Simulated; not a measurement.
Consider the substitution at a C–C bond: `C[CH2][AlH][CH2]C` + `COB(O)Cl` → `COB(Cl)OC` + `C[CH2][AlH][CH3]`.

Calculated with an electronic-structure code (gas phase, PBE0-D4/def2-TZVP geometries, no zero-point term in ΔE). CBS: MP2 limit from def2 TZ/QZ plus the TZ coupled-cluster correction, frozen cores. This one scheme is used for every species. Functionals use def2-TZVPP. B3LYP here is the variant with VWN-RPA as its local correlation; programs differ in this. One conformer a species, not always the lowest.

```tsv
level	ΔE (eV)
B3LYP	0.26
CCSD/CBS(def2)	0.34
```

Task: What does CCSD(T)/CBS give? (Best estimate.)

Result: The calculation gave: +0.34 eV. The listed levels differ from it by -0.08, 0.00 eV.

Largest T1 diagnostic among the species: 0.012.

In def2-TZVPP, CCSD(T) changes the Hartree–Fock value by +0.10 eV (the triples alone add +0.00 eV) and MP2 changes it by +0.14 eV.

CCSD(T)/CBS has its own doubt, a few kJ/mol and more with outer-core shells, so smaller differences from it don't rank the levels.

Wall times of runs on species here (9 to 16 atoms): PBE0-D4/def2-TZVPP single point (4 runs), 2 to 4.6 s each on 2 to 4 threads; PBE0-D4/def2-TZVP vibrational analysis (3 runs), 2 to 5 min each on 4 threads. They ran on various AMD EPYC, Arm Neoverse and Intel Xeon processors. The hosts were shared, and the program was a development build.
